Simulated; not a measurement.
PBE against PBE0 for YF3, multiplicity 1. Each level is taken at its own relaxed geometries (where no basis is named, def2-TZVP with def2 ECPs; DFT functionals carry a dispersion term only where D3 is named).

The structure compared is the lowest at PBE0 among those that both levels reach and that pass the checks made (modes over 15 cm⁻¹, clear bonding, no singlet with degenerate open orbitals and, where defined, T1 under 0.022 for singlets or 0.03 for open shells and <S²> within 0.1 of the pure value). Its geometry at PBE0:

```xyz
4

Y     -0.0001    -0.0001    -0.0001
F     -1.6949    -1.0523     0.0854
F     -0.0097     1.8492    -0.7530
F      1.7046    -0.7967     0.6678
```
Charge 0, spin multiplicity 1.

```
quantity                                 PBE   PBE0  PBE − PBE0
-------------------------------------  -----  -----  ----------
mean F–Y bond (Å)                      2.009  1.997      +0.012
highest mode (cm⁻¹)                      577    594         -17
harmonic zero-point energy (kcal/mol)   2.88   2.97       -0.09
```

The ab initio and DFT runs are restricted. Only some starts were tried; other isomers or loose complexes may lie lower. Modes are matched by rank, not by symmetry. 

PBE0 is itself an approximate functional, so these are differences between two approximations. Differences are taken before rounding.
Like structures have the same bonds, angles within 12° and torsions within 30°; open shells and d-metal species must also agree within 0.045 Å and 12 % in the top mode, and such a diatomic may not be both longer by over 0.015 Å and stiffer by over 3 % at one level, to screen out the grossest mismatches of electronic state.
Bonds are judged by distance (1.2 times the sum of covalent radii, 1.32 for bridging hydrogen, 1.5 where pieces are held stiffly; atoms across a flat four-ring of two O, N, S or halogen bridges, and doubly bridged s-block atoms, are not joined).
